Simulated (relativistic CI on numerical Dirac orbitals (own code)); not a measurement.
**Energy levels of Ds22+**

Computed by Dirac-Coulomb-Breit CI, separate exchange-only KLI orbitals for each configuration, model QED (radiative potential, 1s self-energy scaled to tabulated hydrogen-like ionisation energies), unscaled Slater integrals (own radial code, finite nucleus).

Configurations in the expansion (outside the closed core [Kr] 4d10 4f14 5p6 5d10): 5s²5f⁸6s², 5s²5f¹⁰, 5s²5f⁹6s, 5s²5f⁶6s²6p², 5s²5f⁸6s6p, 5s²5f⁷6s²7s, 5s5f⁹6s², 5f¹⁰6s². The list is cut by size and lacks configurations that can hold low levels.

The lowest level is 5s²5f⁸6s² ⁷F6, with 34 % of that term; Hund's rules for 5s²5f⁸6s² give ⁷F with J = 6, in agreement.

| No. | Configuration | Term | J | E (eV) | % | Next component (%) | Lifetime (s) |
| --- | --- | --- | --- | --- | --- | --- | --- |
| 1 | 5s²5f⁸6s² | ⁷F | 6 | 0.0000 | 34 | 34 ⁵G |  |
| 2 | 5s²5f⁸6s² | ⁵D | 4 | 0.8859 | 28 | 22 ³F | 3.27e+04 |
| 3 | 5s²5f⁸6s² | ³P | 2 | 2.8435 | 24 | 23 ⁵D | 2.27e+02 |
| 4 | 5s²5f⁸6s² | ⁷F | 5 | 3.8531 | 55 | 24 ⁵G | 8.37e-04 |
| 5 | 5s²5f⁸6s² | ⁷F | 3 | 4.6338 | 41 | 25 ⁵D | 7.32e-04 |
| 6 | 5s²5f⁸6s² | ⁵D | 0 | 4.8054 | 32 | 28 ³P | 1.18e+02 |
| 7 | 5s²5f⁸6s² | ⁷F | 6 | 4.9711 | 31 | 19 ³K | 4.77e-04 |
| 8 | 5s²5f⁸6s² | ⁷F | 1 | 5.6925 | 43 | 35 ⁵D | 1.14e-03 |
| 9 | 5s²5f⁸6s² | ³H | 4 | 6.4624 | 21 | 17 ⁵D | 4.96e-04 |
| 10 | 5s²5f⁸6s² | ⁵L | 10 | 7.1318 | 41 | 37 ³M |  |
| 11 | 5s²5f⁸6s² | ³I | 7 | 7.2108 | 24 | 22 ⁵H | 1.21e-03 |
| 12 | 5s²5f⁸6s² | ⁵H | 5 | 7.9425 | 20 | 16 ³H | 5.70e-04 |
| 13 | 5s²5f⁸6s² | ³K | 8 | 8.0477 | 30 | 21 ⁵I | 2.14e-01 |
| 14 | 5s²5f⁸6s² | ⁵G | 3 | 8.4334 | 21 | 19 ³G | 7.39e-04 |
| 15 | 5s²5f⁸6s² | ⁵L | 9 | 8.4714 | 27 | 26 ⁵K | 5.83e-02 |
| 16 | 5s²5f⁸6s² | ³H | 6 | 8.8069 | 24 | 15 ³I | 3.98e-03 |
| 17 | 5s²5f⁸6s² | ⁵G | 5 | 8.8185 | 22 | 21 ³H | 4.58e-04 |
| 18 | 5s²5f⁸6s² | ⁷F | 4 | 8.9421 | 46 | 22 ⁵D | 2.47e-04 |
| 19 | 5s²5f⁸6s² | ³F | 2 | 8.9901 | 32 | 24 ⁵G | 6.73e-04 |
| 20 | 5s²5f⁸6s² | ⁷F | 2 | 9.4604 | 28 | 18 ⁵G | 3.35e-04 |
| 21 | 5s²5f⁸6s² | ³I | 7 | 9.5838 | 28 | 21 ³K | 8.22e-03 |
| 22 | 5s²5f⁸6s² | ⁵D | 3 | 10.2929 | 31 | 16 ⁵F | 1.25e-03 |
| 23 | 5s²5f⁸6s² | ⁵F | 4 | 10.3683 | 26 | 20 ⁵D | 2.00e-03 |
| 24 | 5s²5f⁸6s² | ³H | 6 | 10.3864 | 19 | 15 ⁵L | 3.32e-04 |
| 25 | 5s²5f⁸6s² | ⁵P | 2 | 10.5449 | 21 | 17 ³P | 8.97e-04 |
| 26 | 5s²5f⁸6s² | ⁷F | 0 | 10.8279 | 45 | 26 ³P | 1.92e-04 |
| 27 | 5s²5f⁸6s² | ³H | 5 | 10.8784 | 24 | 19 ⁷F | 3.39e-04 |
| 28 | 5s²5f⁸6s² | ³H | 4 | 10.9168 | 34 | 17 ¹G | 4.05e-03 |
| 29 | 5s²5f⁸6s² | ³K | 8 | 11.1894 | 33 | 26 ⁵K | 1.18e-02 |
| 30 | 5s²5f⁸6s² | ⁵G | 6 | 11.2172 | 25 | 22 ³H | 5.74e-04 |

Energies count from the lowest computed level; lifetimes are radiative, by E1, M1, E2, M2 decay to levels of this space only; some are left blank where a channel outside the calculation adds to the decay or the decay crosses a small, uncertain gap.

The mean weight of the leading LS term, summed over parents, in these 30 levels is 30 %, and that of the leading jj configuration (from the same eigenvectors) 73 %, so jj coupling describes them better and the LS labels are nominal.

At this charge energies of transitions that change n are usually good to better than 1 %, and those within a shell (Δn = 0) to a few per cent. Terms inside the open d or f shell come out 10 to 20 % too wide with unscaled integrals.

LS names give the leading component of a level, which can be under half, so a name can repeat, a term be missing and a line seem to break the LS rules.

Time and hardware: the calculation behind this took 28 s of wall time on one thread (processor not recorded).
